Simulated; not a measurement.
Calculated with an electronic-structure code (gas phase, PBE0-D4/def2-TZVP geometries, no zero-point term in ΔE). CCSD(T)/CBS is the MP2 limit (def2-TZVPP, def2-QZVPP) plus CCSD(T) − MP2 in def2-TZVPP, frozen cores. This one scheme is used for every species. DFT in def2-TZVPP. B3LYP here is the variant with VWN-RPA as its local correlation; programs differ in this. For Ge outer-core shells are correlated without core-valence functions, which leaves a few kJ/mol of doubt a bond. Scalar relativity is left out up to krypton. One conformer a species, not always the lowest.

Consider the formal hydrolysis of a Ge–C bond: `B[CH2][GeH2][NH2]` + H₂O → `[NH2][GeH2][OH]` + `BC`.

```
             level  ΔE (kJ/mol)  difference from CCSD(T)/CBS
            PBE-D4        -17.7                          1.7
         r2SCAN-D4        -26.6                         -7.2
           PBE0-D4        -19.1                          0.3
          B3LYP-D4        -28.9                         -9.5
           ωB97X-V        -31.2                        -11.8
           ωB97M-V        -25.9                         -6.5
            B2PLYP        -32.7                        -13.3
               PBE        -22.6                         -3.2
            r2SCAN        -28.1                         -8.7
              PBE0        -23.6                         -4.2
             B3LYP        -36.8                        -17.4
     HF/def2-TZVPP        -53.9                        -34.5
    MP2/def2-TZVPP        -19.6                         -0.2
SCS-MP2/def2-TZVPP        -28.3                         -8.9
   CCSD/def2-TZVPP        -25.7                         -6.3
CCSD(T)/def2-TZVPP        -21.9                         -2.5
     HF/def2-QZVPP        -55.0                        -35.6
    MP2/def2-QZVPP        -18.6                          0.8
SCS-MP2/def2-QZVPP        -27.6                         -8.2
      HF/CBS(def2)        -55.2                        -35.8
     MP2/CBS(def2)        -17.2                          2.2
    CCSD/CBS(def2)        -23.3                         -3.9
       CCSD(T)/CBS        -19.4                            0
```

Largest T1 diagnostic among the species: 0.011.

The D4 term adds +7.9 kJ/mol with B3LYP and +4.5 kJ/mol with PBE0; it sums over pairs of atoms, weighted by their polarisabilities, and B3LYP, whose exchange is more repulsive, gets the larger term. In def2-TZVPP, CCSD(T) changes the Hartree–Fock value by +32.0 kJ/mol (the triples alone add +3.8 kJ/mol) and MP2 changes it by +34.3 kJ/mol.

CCSD(T)/CBS has its own doubt, a few kJ/mol and more with outer-core shells, so smaller differences from it don't rank the levels.

Wall-clock times of runs on species here (3 to 12 atoms): PBE0-D4/def2-TZVPP single point (4 runs), 0.2 to 3.2 s each on 2 to 4 threads; B3LYP-D4/def2-TZVPP single point (4 runs), 0.25 to 5.5 s each on 2 to 4 threads; r2SCAN-D4/def2-TZVPP single point (4 runs), 0.45 to 5.5 s each on 2 to 4 threads; wB97M-V/def2-TZVPP single point (4 runs), 0.55 to 13 s each on 2 to 4 threads; MP2/def2-QZVPP single point (2 runs), 17 to 30 s each on 2 to 4 threads; PBE0-D4/def2-TZVP vibrational analysis (3 runs), 0.8 to 89 s each on 2 threads. The processor was Arm Neoverse V1 (where recorded). Some hosts were shared with other jobs. The program was a development build.
